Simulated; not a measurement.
Consider the formal exchange of groups at the Se–Ga bond: `[OH][Ga]([OH])[SeH]` + `CBCl` → `CB(Cl)[SeH]` + `[OH][GaH][OH]`.

Computed with an electronic-structure code on PBE0-D4/def2-TZVP structures; ΔE is electronic, products minus reactants. CCSD(T)/CBS is the MP2 limit (def2-TZVPP, def2-QZVPP) plus CCSD(T) − MP2 in def2-TZVPP, frozen cores. Functionals use def2-TZVPP. For Ga, Se outer-core shells are correlated without core-valence functions, which leaves a few kJ/mol of doubt a bond. Scalar relativity is left out up to krypton. Each species was taken in one conformer, which may not be the lowest.

Is it downhill or uphill in electronic energy at CCSD(T)/CBS, and by how much? (Estimate.)

The program gave: Uphill: ΔE = +23.2 kJ/mol.

What do these levels give: r2SCANh-D4, ωB97X-V, PBE-QIDH, r2SCAN0, BHLYP, LC-ωPBE? (Best estimate.)

Computed: r2SCANh-D4 23.0, ωB97X-V 24.2, PBE-QIDH 24.6, r2SCAN0 25.7, BHLYP 34.0, LC-ωPBE 22.5 kJ/mol.

Largest T1 diagnostic among the species: 0.015.

From r2SCAN to r2SCAN0 (25 % exact exchange), in def2-TZVPP and without D4, ΔE moves by +3.8 kJ/mol. Leaving LDA and LC-ωPBE aside and taking each functional with its dispersion term where it has one, the values, not all of them listed here, spread over 19.8 kJ/mol, from B97M-V to BHLYP-D4. LDA lies −11.0 kJ/mol from PBE without D4.

Wall times of runs on species here (6 to 8 atoms): LC-wPBE/def2-TZVPP single point (3 runs), 1 to 2.9 s each on 2 to 4 threads; PBE0-D4/def2-TZVP vibrational analysis (4 runs), 31 to 99 s each on 2 to 4 threads, plus one NVIDIA H100 GPU for one of the runs. They ran on AMD EPYC 7R13 or Arm Neoverse V1 (where recorded). Some hosts and some GPUs were shared with other jobs. The program was a development build.
